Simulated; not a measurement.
CH8SiSn: structure from calculated spectroscopic constants

These gas-phase data were calculated for one isomer of CH8SiSn at B3LYP-D3(BJ)/def2-SVP (harmonic, unscaled wavenumbers; equilibrium rotational constants with average atomic masses):

```
rotational constants            : 15.75, 1.529, 1.462 GHz
all wavenumbers above 1500 cm⁻¹ : 3119, 3055, 2216, 2216, 2207, 1905, 1902, 1893
```

Candidates:

(1) `[SiH3][CH2][SnH3]`, a singlet
(2) `C[SiH2][SnH3]`, a singlet
(3) `[CH3][SnH2][SiH3]`, a singlet

Question: Assign the data to one candidate and say why.

Answer: Candidate (1). 3 modes lie between 2000 and 2380 cm⁻¹, one for each Si–H bond, while (2) has 2. 3 modes lie between 1650 and 2000 cm⁻¹, one for each Sn–H bond, while (3) has 2.

The same quantities for all candidates:

```
     rotational constants (GHz)                     wavenumbers above 1500 cm⁻¹  E above the lowest, B3LYP-D3(BJ)/def2-SVP (kcal/mol)
(1)         15.75, 1.529, 1.462  3119, 3055, 2216, 2216, 2207, 1905, 1902, 1893                                                  10.9
(2)         11.86, 1.667, 1.537  3130, 3126, 3033, 2205, 2199, 1889, 1884, 1877                                                   0.0
(3)         7.733, 2.316, 1.896  3156, 3155, 3048, 2217, 2214, 2202, 1877, 1872                                                   4.2
```

Harmonic stretches to hydrogen usually lie a few per cent above observed fundamentals. Atoms past krypton carry core potentials. Programs: an electronic-structure code.

Cost: 6 timed runs behind this (inputs of 11 atoms) needed 17 s to 2.1 min of wall time each (median 70 s), on 2 threads of Arm Neoverse V1. Launch command: `dft run input.yaml --threads 2 --pin off --max-ram 4350MiB --events-out events.jsonl --progress --plain --runs-dir runs`. The hosts were shared, and the program was a development build.
